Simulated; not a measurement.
Reactions of `CCC(O)(F)F`.

Isolated molecules relaxed with PBE0-D4/def2-TZVP; ΔE leaves out vibrations. CBS: MP2 limit from def2 TZ/QZ plus the TZ coupled-cluster correction, frozen cores. This one scheme is used for every species. DFT in def2-TZVPP. Elements past krypton have def2 core potentials. For I outer-core shells are correlated without core-valence functions, which leaves a few kJ/mol of doubt a bond. One conformer a species, not always the lowest.

| reaction | ωB97M-V (kJ/mol) |
| --- | --- |
| `CCC(O)(F)F` + `[SiH3]Cl` → `OC(F)(F)[SiH2]Cl` + ethane | 22 |
| `CCC(O)(F)F` + `C=C(N)I` → `C=C(I)NC` + `CC(O)(F)F` | 21 |
| `CCC(O)(F)F` + ethylene → `C=CC(O)(F)F` + ethane | 8 |
| `CCC(O)(F)F` + `BO` → `CCBO` + `OC(F)F` | -8 |
| `CCC(O)(F)F` + `O[Si](O)(Cl)Cl` → `CO[Si](O)(Cl)Cl` + `CC(O)(F)F` | 50 |
| `CCC(O)(F)F` + `SCc1ccccc1` → `CCSCc1ccccc1` + `OC(F)F` | 30 |

Question: Give the CCSD(T)/CBS values in the same order. (Estimate.)

Answer: Computed: 24, 21, 9, -8, 52, 28 kJ/mol.

Largest T1 diagnostic: 0.014, for `BO`.

Wall times of runs on species here: PBE0-D4/def2-TZVP vibrational analysis (10 runs), 12 s to 4 min each. They ran on 2 to 4 threads of various AMD EPYC and Arm Neoverse processors (where recorded), plus one NVIDIA H100 GPU for one of the runs. Some shared hosts and GPUs; development build.
